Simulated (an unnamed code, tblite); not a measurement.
Cost and result up the ladder for (Me2Ga-mu-SbH2)2 (C₄H₁₆Ga₂Sb₂) (24 atoms). The state is a singlet with charge 0. Geometry: r2SCAN-D4/def2-SVP.

```xyz
24

Ga   -0.2386    0.0978    1.3438
C    -1.5063    1.5556    1.7621
C     0.5723   -1.1226    2.6734
Sb    2.0858    1.3776    0.1233
Ga    0.1419    0.0171   -1.3608
C    -0.9979    1.3956   -2.2021
C     1.3823   -1.1815   -2.3299
Sb   -1.6860   -1.8482   -0.0528
H    -2.4690    1.1407    2.1045
H    -1.0974    2.1769    2.5758
H    -1.7029    2.2104    0.8989
H     1.1947   -0.5391    3.3710
H    -0.2084   -1.6324    3.2617
H     1.2103   -1.8855    2.2022
H     1.5896    1.9572    1.6640
H     2.9171    0.0562    0.8305
H    -1.5560    0.9498   -3.0418
H    -0.3772    2.2133   -2.6049
H    -1.7268    1.8319   -1.5015
H     1.9464   -1.8352   -1.6476
H     2.0998   -0.5974   -2.9297
H     0.8069   -1.8207   -3.0190
H    -1.9401   -1.5432   -1.7255
H    -0.4404   -2.9744   -0.3955
```

The unnamed code on 4 threads of Arm Neoverse V2 on a shared host; xTB runs through tblite on one thread. Times are rough, summed over both states, and most runs start from the orbitals of an earlier one. PBE0-D4/def2-SVP serves as the yardstick here, not as an exact answer. The other state is a doublet.

In the def2 sets Sb takes a core potential; there is no spin–orbit coupling. The xTB rows come from tblite.

Raw xTB energies of ions are shifted by several eV.

```json
{"level": "PBE-D4/def2-SVP", "functions": "252", "vertical IE (eV)": "7.76", "difference from PBE0-D4/def2-SVP (eV)": "-0.19"}
{"level": "GFN1-xTB", "functions": "84", "vertical IE (eV)": "12.06", "difference from PBE0-D4/def2-SVP (eV)": "4.12"}
{"level": "GFN2-xTB", "functions": "68", "vertical IE (eV)": "11.29", "difference from PBE0-D4/def2-SVP (eV)": "3.35"}
{"level": "PBE0-D4/def2-SVP", "functions": "252", "vertical IE (eV)": "7.95", "difference from PBE0-D4/def2-SVP (eV)": "0.00"}
```

Task: Estimate how long each takes.

Result: PBE-D4/def2-SVP 16 s; PBE0-D4/def2-SVP 30 s. On shared hardware such times vary by a factor of up to 3.

Wall-clock times with 24 atoms in the input: PBE-D4/def2-SVP single point in the unnamed code (2 runs), 4.7 to 12 s each on 4 threads; PBE0-D4/def2-SVP single point in the unnamed code (2 runs), 9.5 to 21 s each on 4 threads. They ran on Arm Neoverse V2. The times give a sense of scale, and aren't a controlled comparison. The machines were shared, and the unnamed code was a development build.
